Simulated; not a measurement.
Ir II, 76 electrons, occupied as [Xe] 4f14 5d7 6s1. Calculated with a radial shooting solver on a logarithmic mesh with Libxc functionals: scalar-relativistic Kohn-Sham, r2SCAN, spin-polarised, spherical densities, finite nucleus; open shells are filled with parallel spins first (spin-orbit coupling, left out, can overturn this in heavy ions); meta-GGA in the generalised Kohn-Sham scheme; Fermi nuclear charge, rms radius 5.4032 fm.

Radial electron density D(r) = 4 pi r^2 rho(r):

| r (bohr) | D(r) (e/bohr) | spin D(r) |
|---|---|---|
| 0.0007584 | 6.049 | 0.000403 |
| 0.00089 | 7.728 | 0.000513 |
| 0.001036 | 9.720 | 0.000643 |
| 0.001206 | 12.18 | 0.000803 |
| 0.001416 | 15.37 | 0.00101 |
| 0.001648 | 19.06 | 0.00124 |
| 0.001934 | 23.76 | 0.00153 |
| 0.002251 | 29.08 | 0.00186 |
| 0.002621 | 35.31 | 0.00222 |
| 0.003076 | 42.87 | 0.00265 |
| 0.00358 | 50.96 | 0.00309 |
| 0.004168 | 59.81 | 0.00352 |
| 0.004891 | 69.66 | 0.00394 |
| 0.005694 | 79.13 | 0.00425 |
| 0.006629 | 88.13 | 0.00441 |
| 0.007779 | 96.36 | 0.00433 |
| 0.009056 | 102.3 | 0.00393 |
| 0.01063 | 105.7 | 0.00313 |
| 0.01237 | 106.1 | 0.00199 |
| 0.0144 | 103.8 | 0.000613 |
| 0.0169 | 99.55 | -0.000820 |
| 0.01968 | 95.65 | -0.00168 |
| 0.02291 | 94.13 | -0.00138 |
| 0.02688 | 97.41 | 0.00112 |
| 0.0313 | 106.1 | 0.00655 |
| 0.03643 | 119.1 | 0.0159 |
| 0.04275 | 133.4 | 0.0308 |
| 0.04977 | 142.2 | 0.0507 |
| 0.05841 | 142.0 | 0.0787 |
| 0.068 | 132.7 | 0.112 |
| 0.07916 | 119.6 | 0.152 |
| 0.0929 | 111.1 | 0.191 |
| 0.1081 | 113.9 | 0.211 |
| 0.1259 | 124.6 | 0.193 |
| 0.1477 | 132.5 | 0.123 |
| 0.172 | 125.4 | 0.0321 |
| 0.2018 | 102.8 | -0.0231 |
| 0.235 | 79.97 | 0.0316 |
| 0.2735 | 70.15 | 0.197 |
| 0.321 | 75.80 | 0.387 |
| 0.3737 | 83.74 | 0.431 |
| 0.4351 | 81.12 | 0.288 |
| 0.5105 | 65.15 | 0.0634 |
| 0.5944 | 46.05 | 0.00321 |
| 0.6919 | 31.53 | 0.245 |
| 0.812 | 23.42 | 0.794 |
| 0.9453 | 19.60 | 1.41 |
| 1.109 | 16.18 | 1.94 |
| 1.291 | 12.46 | 2.21 |
| 1.503 | 8.806 | 2.22 |
| 1.764 | 5.724 | 2.00 |
| 2.054 | 3.672 | 1.64 |
| 2.391 | 2.280 | 1.22 |
| 2.806 | 1.290 | 0.782 |
| 3.267 | 0.6729 | 0.440 |
| 3.803 | 0.3013 | 0.208 |
| 4.463 | 0.1051 | 0.0751 |
| 5.195 | 0.03058 | 0.0223 |
| 6.097 | 0.006271 | 0.00463 |
| 7.097 | 0.001022 | 0.000756 |
| 8.262 | 0.0001180 | 0.0000868 |

D(r) has 4 maxima, at r = 0.0117, 0.0539, 0.150, 0.392 bohr, and minima at 0.0225, 0.0967, 0.278 bohr, inside which lie 1.89, 11.06, 30.01 electrons.

Time and hardware: the run behind this took 0.21 s of wall time on one thread (processor not recorded).
